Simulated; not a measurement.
Zero-point energy: PBE against PBE0 for 8 period-3 main-group species (kcal/mol; each level at its own relaxed geometries; where no basis is named, def2-TZVP; DFT functionals carry a dispersion term only where D3 is named).

```tsv
species	quantity	PBE	PBE0	PBE − PBE0
[H8N3Si3]+ (six-membered Si–N ring, SMILES N1[SiH]=[NH+][SiH2]N[SiH2]1), singlet	harmonic zero-point energy	57.24	59.27	-2.03
C2H9ClSi2 (SMILES [SiH3][SiH2]CCCl), singlet	harmonic zero-point energy	59.95	61.90	-1.95
CH9NSi2 (SMILES C[SiH2][SiH2]N), singlet	harmonic zero-point energy	58.90	60.69	-1.78
CH6OSi (SMILES CO[SiH3]), singlet	harmonic zero-point energy	40.71	42.08	-1.37
C2H5ClSi (SMILES C=C([SiH3])Cl), singlet	harmonic zero-point energy	35.19	36.40	-1.21
C2H5ClSi2 (SMILES [SiH3][SiH2]C#CCl), singlet	harmonic zero-point energy	31.90	33.04	-1.14
CH4Cl2Si (SMILES [SiH3]C(Cl)Cl), singlet	harmonic zero-point energy	26.62	27.61	-0.98
F3HSi3, F[Si]1=[SiH][Si]1(F)F (Cs), singlet	harmonic zero-point energy	11.48	12.14	-0.66
```

Over these rows PBE lies above PBE0 in 0 and below it in 8. Mean signed difference -1.39 kcal/mol (median -1.29), mean absolute 1.39 kcal/mol. Range: -2.03 ([H8N3Si3]+, singlet) to -0.66 (F3HSi3, F[Si]1=[SiH][Si]1(F)F (Cs), singlet); the mean absolute value is 3.3 % of the mean PBE0 value.

PBE0 is itself an approximate functional, so these are differences between two approximations. How the rows were picked: each rests on the lowest structure that PBE0 found for a species, here main-group singlets alone, and only if it has the bonds drawn (isomer and cluster sets apart). 216 such values of this class stand on points that pass the checks (modes over 15 cm⁻¹, clear bonding, no singlet with degenerate open orbitals and, where defined, T1 under 0.022 for singlets or 0.03 for open shells and <S²> within 0.1 of the pure value); species with a large T1 in CCSD(T) are not taken. For 206 of them PBE reaches like points (same bonds, angles within 12°, torsions within 30°, angle sums at three-coordinate atoms within 8°) that pass too; the other 10 are left out, so the spread may be understated. These 8, one a species, are a random draw from those not tabulated elsewhere. Differences are taken before rounding.
